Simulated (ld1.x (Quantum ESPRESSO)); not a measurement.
## Pseudopotential generation for Ni: PAW, LDA (PZ), scalar-relativistic.

- Element: nickel
- Generator: ld1.x (Quantum ESPRESSO) 7.5
- Type: PAW
- Functional: LDA (PZ)
- Relativity: scalar-relativistic
- Frozen core: [Ne]
- Valence charge: 18
- Reference configuration: 3s2 3p6 3d8 4s0.5 4p0 (charge +1.5)
- Partial waves: 3s (bound): rcut 1.10, rcutus 1.45 bohr; 4s (bound): rcut 1.10, rcutus 1.45 bohr; 3p (bound): rcut 1.15, rcutus 1.40 bohr; 4p (bound, empty): rcut 1.15, rcutus 1.40 bohr; 3d (bound): rcut 1.10, rcutus 1.35 bohr; 3d channel at 0.35 Ry: rcut 1.10, rcutus 1.35 bohr
- Local potential: all-electron potential smoothed inside 1.30 bohr (lloc = -1)
- Core correction: a·sin(br)/r model core, default radius (ld1.x builds one for every PAW set, though the input has nlcc=.false.)
- Augmentation charge: BESSEL, radius 0.80 bohr

All-electron outer shells of the reference configuration (LDA (PZ), scalar-relativistic, ld1.x):

```tsv
shell	level (eV)	outermost node (bohr)	outermost maximum (bohr)
2p	-858.30	–	0.16
3s	-124.83	0.30	0.64
3p	-85.61	0.27	0.65
3d	-23.35	–	0.63
4s	-17.65	0.92	2.05
4p	-11.42	0.99	2.50
```

Question: Does the generator finish with these settings?

Answer: Yes, a potential is produced and its reference levels are reproduced.

Question: Is the overlap operator S = 1 + Σ q|β⟩⟨β| positive definite (Bessel basis up to 400 Ry)?

Answer: No: its lowest eigenvalue is -0.107, in the s channel, so the generalised eigenproblem breaks down once the basis is large enough.

Its largest configuration-test error is +2.0 meV (3s2 3p6 3d8 4s2 4p0). 1 of 9 tests not solved or not reliable. Not counted: 3s2 3p6 3d6 4s0 4p0 (solver errors, printed error -3192 eV).

The ghost test of this file was not conclusive. Its overlap operator is not positive definite in a basis up to 400 Ry (lowest eigenvalue s -0.11), so the file is unfit for use: the generalised eigenproblem breaks down once the basis is large enough, and its test numbers describe a broken file.

Timing: the run behind this took 3.4 s of wall time on one thread (processor not recorded).
